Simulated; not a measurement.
Task: Neutral plutonium: order these configurations by energy. Method: Dirac Kohn-Sham, PBE, spin-unpolarised, spherical densities, finite nucleus; Fermi nuclear charge, rms radius of each element as measured or else 0.836 A^(1/3) + 0.57 fm; computed with a radial shooting solver on a logarithmic mesh with Libxc functionals. Sub-shells are occupied by j as written (lower j first in brackets). [Rn] 5f(5/2: 5, 7/2: 0) 6d(3/2: 1, 5/2: 0) 7s2; [Rn] 5f(5/2: 5, 7/2: 0) 7s2 7p(1/2: 1, 3/2: 0); [Rn] 5f(5/2: 6, 7/2: 0) 6d(3/2: 1, 5/2: 0) 7s1; [Rn] 5f(5/2: 6, 7/2: 0) 7s1 7p(1/2: 1, 3/2: 0); [Rn] 5f(5/2: 6, 7/2: 0) 7s2.

Result: From the lowest, in eV above it: [Rn] 5f(5/2: 6, 7/2: 0) 7s2 0.000; [Rn] 5f(5/2: 5, 7/2: 0) 6d(3/2: 1, 5/2: 0) 7s2 1.634; [Rn] 5f(5/2: 6, 7/2: 0) 6d(3/2: 1, 5/2: 0) 7s1 2.339; [Rn] 5f(5/2: 6, 7/2: 0) 7s1 7p(1/2: 1, 3/2: 0) 2.538; [Rn] 5f(5/2: 5, 7/2: 0) 7s2 7p(1/2: 1, 3/2: 0) 2.835.

Time and hardware: 5 timed runs behind this took 0.17 to 2.5 s of wall time each (median 0.18 s), on one thread (processor not recorded).
